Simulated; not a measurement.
Species: Fr+. Configuration: [Rn].

Method: scalar-relativistic Kohn-Sham, PBE, spin-polarised, spherical densities, finite nucleus; Fermi nuclear charge, rms radius 5.6951 fm; computed with a radial shooting solver on a logarithmic mesh with Libxc functionals.

Energy parts (eV):
total: -659828.56
kinetic: 758984.03
electron-nucleus: -1656372.59
Hartree: 249196.45
exchange-correlation: -11636.46

Orbitals (lengths in bohr, moments of r in powers of bohr; <r^-3> diverges for s and p1/2):
orbital  occ.  eigenvalue (eV)  <r^-3>
1s          2        -101314.1       -
2s          2        -18540.73       -
2p          6        -15681.35   37590
3s          2        -4577.704       -
3p          6        -3771.363    8921
3d         10        -3009.222    1039
4s          2        -1111.497       -
4p          6        -847.4365    2270
4d         10        -560.7334   237.7
4f         14        -249.5246   51.09
5s          2        -226.8456       -
5p          6        -148.8712   484.7
5d         10         -62.9352   38.28
6s          2         -33.6984       -
6p          6         -17.4178   61.31

The highest occupied level is 6p at -17.418 eV. The electron density at the nucleus is 4.459e+06 e/bohr^3 (large components only). The density falls to 0.001 e/bohr^3 at r = 4.20 bohr. For comparison, the ionisation energy in NIST's Atomic Spectra Database is 22 eV (semi-empirical). In exact Kohn-Sham theory the highest level is minus the ionisation energy, but local and semilocal functionals leave it too shallow, through self-interaction and a potential that decays too fast; potentials with the right tail come closer.

Beside tabulated values, note that scalar-relativistic runs lack spin-orbit coupling.

Timing: the calculation behind this took 0.28 s (wall time) on one thread (processor not recorded).
